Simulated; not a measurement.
(LiMe)3 ring (C₃H₉Li₃), 15 atoms. Hardware: 4 threads of Arm Neoverse V1 on a shared host.

Correlated methods freeze 3 core orbitals; core or outer-core shells of Li are correlated, in sets that lack core-valence functions.

How many basis functions does each of these runs have, and roughly what does it cost? RPA@PBE/def2-TZVP, charge 0 singlet, energy, from earlier orbitals; HF/def2-TZVP, charge 0 singlet, energy, from earlier orbitals; r2SCAN-D4/def2-TZVP, charge 1 doublet at the geometry of the charge 0 singlet, energy, from earlier orbitals; PBE0-D4/def2-TZVP, charge 0 singlet, energy and forces, from earlier orbitals; PBE-D4/def2-SVP, charge 0 singlet, energy, from earlier orbitals; PBE-D4/def2-TZVP, charge 1 doublet at the geometry of the charge 0 singlet, energy, from earlier orbitals; PBE0-D4/def2-TZVPD, charge -1 doublet at the geometry of the charge 0 singlet, energy, from earlier orbitals; B3LYP-D4/6-31G, charge 0 singlet, energy; r2SCAN0-D4/def2-TZVP, charge 0 singlet, energy, from earlier orbitals; r2SCAN-D4/def2-TZVP, charge 0 triplet at the geometry of the charge 0 singlet, energy, from earlier orbitals; PBE-D4/def2-TZVP, charge 0 singlet, energy, from earlier orbitals; ωB97X-V/def2-TZVP, charge 0 singlet, energy, from earlier orbitals.

Other jobs shared the machine, so times can vary by a factor of up to 3. A dash marks memory too small to be measured apart from the calling script's.

| run | functions | fitting or Cholesky vectors | wall time | peak host memory (GiB) |
| --- | --- | --- | --- | --- |
| HF/def2-TZVP, charge 0 singlet, energy, from earlier orbitals | 189 | 1542 | 0.8 s | – |
| PBE-D4/def2-SVP, charge 0 singlet, energy, from earlier orbitals | 114 | 1404 | 1.1 s | – |
| B3LYP-D4/6-31G, charge 0 singlet, energy | 72 | 1047 | 1.1 s | – |
| PBE-D4/def2-TZVP, charge 0 singlet, energy, from earlier orbitals | 189 | 1323 | 1.6 s | – |
| PBE-D4/def2-TZVP, charge 1 doublet at the geometry of the charge 0 singlet, energy, from earlier orbitals | 189 | 1323 | 2.8 s | – |
| PBE0-D4/def2-TZVP, charge 0 singlet, energy and forces, from earlier orbitals | 189 | 1323 | 2.9 s | – |
| r2SCAN0-D4/def2-TZVP, charge 0 singlet, energy, from earlier orbitals | 189 | 1323 | 3.4 s | – |
| RPA@PBE/def2-TZVP, charge 0 singlet, energy, from earlier orbitals | 189 | 1493 | 3.7 s | – |
| r2SCAN-D4/def2-TZVP, charge 1 doublet at the geometry of the charge 0 singlet, energy, from earlier orbitals | 189 | 1323 | 6.5 s | – |
| ωB97X-V/def2-TZVP, charge 0 singlet, energy, from earlier orbitals | 189 | 1323 | 7 s | – |
| r2SCAN-D4/def2-TZVP, charge 0 triplet at the geometry of the charge 0 singlet, energy, from earlier orbitals | 189 | 1323 | 9 s | – |
| PBE0-D4/def2-TZVPD, charge -1 doublet at the geometry of the charge 0 singlet, energy, from earlier orbitals | 243 | 1476 | 10 s | 0.79 |
